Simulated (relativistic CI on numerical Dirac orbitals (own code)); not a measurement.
No³⁺: resonant inelastic scattering at the N4,5 edge

Computed with this model: Dirac-Coulomb-Breit CI, KLI orbitals optimised for each configuration, model QED, valence Slater integrals scaled by 0.8, Kramers-Heisenberg scattering through one core-hole configuration in a parametric crystal field; configurations [Rn] 5f13 → [Kr] 4d9 4f14 5s2 5p6 5d10 5f14 6s2 6p6; 10 K; core-hole width 3 eV; summed over polarisations. Incident energies are the highest absorption maxima for each field (at most a few, so the weaker spin-orbit partner edge can be absent), on the computed scale of the free ion. Intensities are in per cent of the strongest line above 0.02 eV; levels within 1 cm⁻¹ are merged; final levels count from the ground level, the first row holds all elastic scattering, lines under 0.4 are left out and each table stops after 24 rows. The scale of the Slater integrals is a model choice and moves the terms in proportion.

Field parameters in Wybourne normalisation; cubic f-shell fields have B⁴₄ = √(5/14) B⁴₀ and B⁶₄ = −√(7/2) B⁶₀. The field is a parameter set, without covalency.

S is read from ⟨S²⟩ = S(S + 1).

Oh, B40 = -960, B60 = 1060 cm⁻¹:

| Final level (eV) | Degeneracy | Irrep | S | 1070.9 eV |
| --- | --- | --- | --- | --- |
| 0.000 | 2 | Γ7 | 0.50 | 98.0 |
| 0.040 | 2 | Γ6 | 0.50 | 20.2 |
| 0.076 | 4 | Γ8 | 0.50 | 100.0 |
| 2.282 | 2 | Γ7 | 0.50 | 4.6 |
| 2.314 | 4 | Γ8 | 0.50 | 9.0 |

D3d, B20 = 3970, B40 = 1350, B43 = 10, B60 = -150, B63 = 1890, B66 = 1330 cm⁻¹:

| Final level (eV) | Degeneracy | Irrep | S | 1070.9 eV |
| --- | --- | --- | --- | --- |
| 0.000 | 2 | Γ4 | 0.50 | 156.3 |
| 0.072 | 2 | Γ5+Γ6 | 0.50 | 100.0 |
| 0.189 | 2 | Γ4 | 0.50 | 23.5 |
| 0.294 | 2 | Γ4 | 0.50 | 4.3 |
| 2.266 | 2 | Γ4 | 0.50 | 9.2 |
| 2.392 | 2 | Γ5+Γ6 | 0.50 | 8.5 |
| 2.528 | 2 | Γ4 | 0.50 | 1.0 |

D4h, B20 = -2260, B40 = 990, B44 = 1010, B60 = 1730, B64 = 1650 cm⁻¹:

| Final level (eV) | Degeneracy | Irrep | S | 1070.9 eV |
| --- | --- | --- | --- | --- |
| 0.000 | 2 | Γ6 | 0.50 | 419.4 |
| 0.077 | 2 | Γ7 | 0.50 | 100.0 |
| 0.142 | 2 | Γ6 | 0.50 | 1.3 |
| 0.186 | 2 | Γ7 | 0.50 | 38.1 |
| 2.266 | 2 | Γ7 | 0.50 | 24.8 |
| 2.396 | 2 | Γ7 | 0.50 | 11.0 |

For the first field the strongest loss at the lowest incident energy is the level at 0.08 eV (S = 0.50, against 0.50 in the thermal ground state).
